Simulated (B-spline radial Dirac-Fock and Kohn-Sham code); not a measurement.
# Bh³⁴⁺: eigenvalues, ΔSCF and the reference

System: bohrium as Bh³⁴⁺, configuration [Xe] 4f14 5d5 (predicted ground configuration).

The density-functional columns are spherical, spin-unpolarised Dirac-Kohn-Sham results without Breit or QED terms: −ε is minus the orbital energy of the initial state and ΔSCF the difference of two total energies. The reference in the last column comes from ΔSCF Dirac-Fock with Breit, self-energy and vacuum polarisation, finite nucleus, configuration average. All numbers are from a radial B-spline solver, in eV; a selection of levels is shown. For the 1s level of heavy atoms much of the gap between ΔSCF and the reference is the Breit and QED part, -1273.8 eV here; for other levels the error of the functional can be larger.

| level | LDA −ε | LDA ΔSCF | Dirac-Fock |
| --- | --- | --- | --- |
| K (1s) | 170196.9 | 171228.4 | 169931.1 |
| L1 (2s) | 34680.6 | 34898.4 | 34873.1 |
| L2 (2p1/2) | 33750.4 | 34039.2 | 33828.0 |
| L3 (2p3/2) | 25368.6 | 25570.1 | 25545.2 |
| M1 (3s) | 9940.8 | 10017.5 | 10092.3 |
| M2 (3p1/2) | 9493.0 | 9576.3 | 9609.5 |
| M3 (3p3/2) | 7483.7 | 7552.6 | 7609.1 |
| M4 (3d3/2) | 6779.6 | 6860.6 | 6877.5 |
| M5 (3d5/2) | 6416.3 | 6493.0 | 6519.7 |
| N1 (4s) | 3490.1 | 3530.2 | 3586.7 |
| N2 (4p1/2) | 3275.1 | 3315.8 | 3357.3 |
| N3 (4p3/2) | 2704.5 | 2740.6 | 2785.5 |
| N4 (4d3/2) | 2367.4 | 2404.4 | 2430.7 |
| N5 (4d5/2) | 2269.8 | 2305.7 | 2332.9 |
| N6 (4f5/2) | 1828.8 | 1867.2 | 1869.0 |
| N7 (4f7/2) | 1800.1 | 1838.1 | 1841.2 |
| O1 (5s) | 1567.0 | 1590.6 | 1601.8 |
| O2 (5p1/2) | 1470.1 | 1493.5 | 1494.1 |
| O3 (5p3/2) | 1288.2 | 1309.1 | 1313.6 |
| O4,5 (5d) | 1121.8 | 1141.8 | 1139.1 |

Values without a named source are computed, but for edge energies of neutral atoms, which are taken from tables.
